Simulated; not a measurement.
Ionisation ladder of cerium, from Ce XXIII to Ce XLIV. Each ion is in the ground configuration listed by NIST, and IE = E(next ion) - E(this ion). Method: Dirac Kohn-Sham, PBE, spin-unpolarised, spherical densities, finite nucleus; open shells fill j = l - 1/2 first; Fermi nuclear charge, rms radius 4.8771 fm; computed with a radial shooting solver on a logarithmic mesh with Libxc functionals.

species	configuration	E (hartree)	IE, Delta-SCF (eV)	-e(HOMO) (eV)	HOMO	IE, NIST (eV)	kind	error (eV)
Ce XXIII	[Kr]	-8657.2665	750.63	732.15	4p3/2	749	theory	+1.6
Ce XXIV	[Ar] 3d10 4s2 4p5	-8629.6815	787.82	769.17	4p3/2	785	theory	+2.8
Ce XXV	[Ar] 3d10 4s2 4p4	-8600.7296	825.36	806.54	4p3/2	824	theory	+1.4
Ce XXVI	[Ar] 3d10 4s2 4p3	-8570.3983	863.18	844.22	4p3/2	862	theory	+1.2
Ce XXVII	[Ar] 3d10 4s2 4p2	-8538.6770	928.29	908.62	4p1/2	924	theory	+4.3
Ce XXVIII	[Ar] 3d10 4s2 4p1	-8504.5629	967.78	948.00	4p1/2	965	theory	+2.8
Ce XXIX	[Ar] 3d10 4s2	-8468.9975	1067.5	1047.5	4s1/2	1060	theory	+7.5
Ce XXX	[Ar] 3d10 4s1	-8429.7669	1107.9	1087.6	4s1/2	1103.5	semi-emp.	+4.4
Ce XXXI	[Ar] 3d10	-8389.0531	1908.4	1863.4	3d5/2	1908	theory	+0.4
Ce XXXII	[Ar] 3d9	-8318.9211	1999.3	1953.6	3d5/2	1994	theory	+5.3
Ce XXXIII	[Ar] 3d8	-8245.4468	2091.8	2045.3	3d5/2	2087	theory	+4.8
Ce XXXIV	[Ar] 3d7	-8168.5745	2185.8	2138.5	3d5/2	2185	theory	+0.8
Ce XXXV	[Ar] 3d6	-8088.2496	2281.2	2233.2	3d5/2	2280	theory	+1.2
Ce XXXVI	[Ar] 3d5	-8004.4177	2378.1	2329.4	3d5/2	2378	theory	+0.1
Ce XXXVII	[Ar] 3d4	-7917.0258	2500.6	2450.6	3d3/2	2500	theory	+0.6
Ce XXXVIII	[Ar] 3d3	-7825.1316	2601.5	2550.8	3d3/2	2600	theory	+1.5
Ce XXXIX	[Ar] 3d2	-7729.5285	2703.8	2652.4	3d3/2	2706	theory	-2.2
Ce XL	[Ar] 3d1	-7630.1651	2807.5	2755.4	3d3/2	2806	theory	+1.5
Ce XLI	[Ar]	-7526.9919	3092.6	3047.0	3p3/2	3087	theory	+5.6
Ce XLII	[Ne] 3s2 3p5	-7413.3402	3184.2	3138.3	3p3/2	3176	theory	+8.2
Ce XLIII	[Ne] 3s2 3p4	-7296.3218	3276.4	3230.2	3p3/2	3274	theory	+2.4
Ce XLIV	[Ne] 3s2 3p3	-7175.9175	3368.9	3322.6	3p3/2	3366	theory	+2.9

Reference values: NIST Atomic Spectra Database (exp. = measured, semi-emp. = semi-empirical, theory = theoretical value adopted there). The ionisation energy per charge of the ion left behind rises most, in proportion, at Ce XXXI ([Ar] 3d10), from 36.929 to 61.561 eV. Spin polarisation and multiplet splitting are left out, so open shells lie too high by an amount that depends on their filling.

Beside tabulated values, note that spin-unpolarised runs miss the spin-polarisation part of the exchange energy of open shells.

Cost: 23 timed runs behind this needed 0.06 to 0.11 s of wall time each (median 0.08 s), on one thread (processor not recorded).
